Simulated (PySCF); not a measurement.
Geometry:
| atom | x (Å) | y (Å) | z (Å) |
| --- | --- | --- | --- |
| Mo1 | -0.017 | 0.001 | -1.685 |
| N2 | -0.004 | -0.005 | 0.600 |
| C3 | 0.780 | -0.850 | 1.285 |
| C4 | 0.821 | -0.886 | 2.674 |
| C5 | 0.015 | -0.010 | 3.395 |
| C6 | -0.801 | 0.869 | 2.688 |
| C7 | -0.779 | 0.838 | 1.299 |
| H8 | 1.400 | -1.524 | 0.691 |
| H9 | 1.480 | -1.597 | 3.174 |
| H10 | 0.022 | -0.012 | 4.487 |
| H11 | -1.454 | 1.578 | 3.200 |
| H12 | -1.407 | 1.514 | 0.716 |
| C13 | -0.030 | 0.003 | -3.665 |
| O14 | -0.037 | 0.005 | -4.816 |
| C15 | 2.024 | 0.024 | -1.733 |
| O16 | 3.168 | 0.039 | -1.795 |
| C17 | -2.059 | -0.015 | -1.700 |
| O18 | -3.204 | -0.019 | -1.746 |
| C19 | -0.027 | 2.042 | -1.728 |
| O20 | -0.041 | 3.186 | -1.792 |
| C21 | -0.011 | -2.040 | -1.724 |
| O22 | -0.004 | -3.185 | -1.783 |

Theory: coordinates at the PBE0-D3(BJ)/def2-SVP level, PBE0/pcSseg-1 (def2-TZVP on Mo) with gauge-including orbitals, in PySCF (scalar relativity only through the core potential, no solvent, single conformer, fast rotation and ring inversion assumed for equivalent nuclei).

Scale: 13C (σ = 184.41 ppm), 1H (σ = 31.27 ppm) vs TMS; NH3 for 15N (σ = 265.67 ppm); 17O (σ = 334.56 ppm) against H2O (reference shieldings calculated alike).

| atoms | nucleus | count | δ (ppm) |
| --- | --- | --- | --- |
| C13 | 13C | 1 | ? |
| C3/C7 | 13C | 2 | 161.0 |
| C4/C6 | 13C | 2 | 129.6 |
| H9/H11 | 1H | 2 | ? |
| O14 | 17O | 1 | 431.3 |
| N2 | 15N | 1 | 299.7 |
| C15/C17/C19/C21 | 13C | 4 | 216.4 |
| C5 | 13C | 1 | ? |
| H10 | 1H | 1 | 7.74 |
| O16/O18/O20/O22 | 17O | 4 | 416.3 |
| H8/H12 | 1H | 2 | 8.79 |

Problem. Complete the table.

Solution. 
- C13: 226.3 ppm, carbon bonded to Mo, O
- C5: 142.9 ppm, carbon bonded to 2 C, H
- H9/H11: 7.26 ppm, hydrogen on a carbon bonded to 2 C

Mo is described by an effective core potential, so it has no shielding of its own here; spin–orbit effects on the atoms bonded to it, which can be large, are absent, and the values of these neighbours are rough. Shifts are as computed, not scaled to solution data. Of 1328 compounds with measured shifts, 309 miss one by over three times the rms of a fit or turn the order of signals round; such compounds aren't used in these exercises. Signals without a measured value on file couldn't be tested in this way. Unscaled 17O shifts of doubly bonded oxygen tend to come out too high, by tens of ppm or more. Experimental scales use liquid or dissolved standards, which lie at an offset from isolated NH3 (liquid NH3: subtract about 20 ppm) and H2O (liquid H2O: subtract about 36 ppm). Unscaled 15N shifts of sp2 nitrogen often come out too high even then, by a few to some tens of ppm.

Cost: the PBE0/pcSseg-1 Mo:def2-TZVP NMR shielding run behind this (22 atoms in its input) took 1.9 min of wall time on 2 threads of Intel Xeon Platinum 8488C, with a peak memory of 2.7 GiB. The host was shared with other jobs, which can slow a run.
